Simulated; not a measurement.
Reaction (substitution at a C–B bond): `C[BH][GaH][CH3]` + `O[AsH][SiH3]` → `CO[AsH][SiH3]` + `[BH2][GaH][CH3]`

Calculated with an electronic-structure code (gas phase, PBE0-D4/def2-TZVP geometries, no zero-point term in ΔE). CBS: MP2 limit from def2 TZ/QZ plus the TZ coupled-cluster correction, frozen cores. DFT in def2-TZVPP. B3LYP here is the variant with VWN-RPA as its local correlation; programs differ in this. For As, Ga outer-core shells are correlated without core-valence functions, which leaves a few kJ/mol of doubt a bond. Scalar relativity is left out up to krypton. One conformer a species, not always the lowest.

```json
{"level": "PBE-D4", "ΔE (kJ/mol)": "101.1", "difference from CCSD(T)/CBS": "3.0"}
{"level": "r2SCAN-D4", "ΔE (kJ/mol)": "100.9", "difference from CCSD(T)/CBS": "2.8"}
{"level": "PBE0-D4", "ΔE (kJ/mol)": "101.3", "difference from CCSD(T)/CBS": "3.2"}
{"level": "B3LYP-D4", "ΔE (kJ/mol)": "93.7", "difference from CCSD(T)/CBS": "-4.4"}
{"level": "ωB97M-V", "ΔE (kJ/mol)": "98.3", "difference from CCSD(T)/CBS": "0.2"}
{"level": "PBE0", "ΔE (kJ/mol)": "101.9", "difference from CCSD(T)/CBS": "3.8"}
{"level": "B3LYP", "ΔE (kJ/mol)": "95.0", "difference from CCSD(T)/CBS": "-3.1"}
{"level": "HF/def2-TZVPP", "ΔE (kJ/mol)": "83.1", "difference from CCSD(T)/CBS": "-15.0"}
{"level": "MP2/def2-TZVPP", "ΔE (kJ/mol)": "99.3", "difference from CCSD(T)/CBS": "1.2"}
{"level": "SCS-MP2/def2-TZVPP", "ΔE (kJ/mol)": "92.5", "difference from CCSD(T)/CBS": "-5.6"}
{"level": "CCSD(T)/def2-TZVPP", "ΔE (kJ/mol)": "94.5", "difference from CCSD(T)/CBS": "-3.6"}
{"level": "MP2/def2-QZVPP", "ΔE (kJ/mol)": "101.3", "difference from CCSD(T)/CBS": "3.2"}
{"level": "SCS-MP2/def2-QZVPP", "ΔE (kJ/mol)": "94.8", "difference from CCSD(T)/CBS": "-3.3"}
{"level": "HF/CBS(def2)", "ΔE (kJ/mol)": "83.0", "difference from CCSD(T)/CBS": "-15.1"}
{"level": "MP2/CBS(def2)", "ΔE (kJ/mol)": "102.9", "difference from CCSD(T)/CBS": "4.8"}
{"level": "CCSD/CBS(def2)", "ΔE (kJ/mol)": "97.4", "difference from CCSD(T)/CBS": "-0.7"}
{"level": "CCSD(T)/CBS", "ΔE (kJ/mol)": "98.1", "difference from CCSD(T)/CBS": "0"}
```

Largest T1 diagnostic among the species: 0.013.

In def2-TZVPP, CCSD(T) changes the Hartree–Fock value by +11.4 kJ/mol (the triples alone add +0.6 kJ/mol) and MP2 changes it by +16.2 kJ/mol.

CCSD(T)/CBS has its own doubt, a few kJ/mol and more with outer-core shells, so smaller differences from it don't rank the levels.

Wall times of runs on species here (8 to 12 atoms): PBE-D4/def2-TZVPP single point (4 runs), 2 to 5.5 s each on 2 to 4 threads; B3LYP-D4/def2-TZVPP single point (4 runs), 3.4 to 11 s each on 2 to 4 threads; B97M-V/def2-TZVPP single point (3 runs), 6 to 16 s each on 2 threads; MP2/def2-QZVPP single point (3 runs), 5.5 to 21 s each on 2 to 4 threads, plus one NVIDIA H100 GPU for one of the runs; PBE0-D4/def2-TZVP relaxation (4 runs), 21 s to 2.6 min each on 2 to 4 threads; PBE0-D4/def2-TZVP vibrational analysis (3 runs), 1.7 to 13 min each on 2 threads. They ran on various AMD EPYC and Arm Neoverse processors (where recorded). Some hosts and some GPUs were shared with other jobs. The program was a development build.
